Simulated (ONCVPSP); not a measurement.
**revPBE ONCV dataset for Ag (Z = 47), scalar-relativistic all-electron reference.**

The input file (ONCVPSP 4.0.1):

```
# ATOM AND REFERENCE CONFIGURATION
# atsym  z   nc   nv     iexc    psfile
  Ag 47.00    6    4  -102130      upf
#
#   n    l    f
    1    0    2.00
    2    0    2.00
    2    1    6.00
    3    0    2.00
    3    1    6.00
    3    2   10.00
    4    0    2.00
    4    1    6.00
    4    2   10.00
    5    0    1.00
#
# PSEUDOPOTENTIAL AND OPTIMIZATION
# lmax
    2
#
#   l,   rc,      ep,       ncon, nbas, qcut
    0    1.20    0.00    4    7   10.30
    1    1.35    0.00    4    7    8.70
    2    1.95    0.00    4    9    8.80
#
# LOCAL POTENTIAL
# lloc, lpopt,  rc(5),   dvloc0
    4    5    0.95    0.00
#
# VANDERBILT-KLEINMAN-BYLANDER PROJECTORs
# l, nproj, debl
    0    2    1.00
    1    3    0.30
    2    2    0.80
#
# MODEL CORE CHARGE
# icmod, fcfact, rcfact
    0    0.00    0.00
#
# LOG DERIVATIVE ANALYSIS
# epsh1, epsh2, depsh
   -5.00    5.00    0.04
#
# OUTPUT GRID
# rlmax, drl
    6.00    0.01
#
# TEST CONFIGURATIONS
# ncnf
    4
# nvcnf
#   n    l    f
    4
    4    0    2.00
    4    1    6.00
    4    2   10.00
    5    0    0.00
#
    4
    4    0    2.00
    4    1    6.00
    4    2    9.00
    5    0    0.00
#
    4
    4    0    2.00
    4    1    6.00
    4    2    8.00
    5    0    0.00
#
    5
    4    0    2.00
    4    1    6.00
    4    2   10.00
    5    0    0.00
    5    1    1.00
#
```

Command:

```bash
oncvpsp.x < Ag.dat > Ag.out
```

Output (shortened: citation, most of the input echo, consistency checks and plot data are left out):

```
ONCVPSP  (Optimized Norm-Conservinng Vanderbilt PSeudopotential)
scalar-relativistic version 4.0.1

#   n    l    f        energy (Ha)
    1    0    2.00    -9.3091335E+02
    2    0    2.00    -1.3706173E+02
    2    1    6.00    -1.2292608E+02
    3    0    2.00    -2.5126847E+01
    3    1    6.00    -2.0484659E+01
    3    2   10.00    -1.3169924E+01
    4    0    2.00    -3.4907446E+00
    4    1    6.00    -2.1500498E+00
    4    2   10.00    -2.7121095E-01
    5    0    1.00    -1.5755297E-01

Reference configufation results
  iterations    30
  all-electron total energy (Ha)   -5.31625939D+03

Begin loop to  construct optimized pseudo wave functions
and semi-local pseudopoentials for all angular momenta

Calculating optimized projector #   1

 for l=   0

    Fraction of norm inside rc  0.833058
    Optimizing pswf for qcut=  10.31 a_B^-1,  ecut=  53.19 Ha
    Residual kinetic energy error=  4.19D-06 Ha
 ERROR pspot:  first pseudo wave function has node,          program will stop
 ERROR pspot: try changing psp parameters for this l
```

The run stopped because the optimised pseudo-wave of the first projector has a node, so the radial equation cannot be inverted for a potential.

The run took about 0.18 s on one core of a shared server CPU.
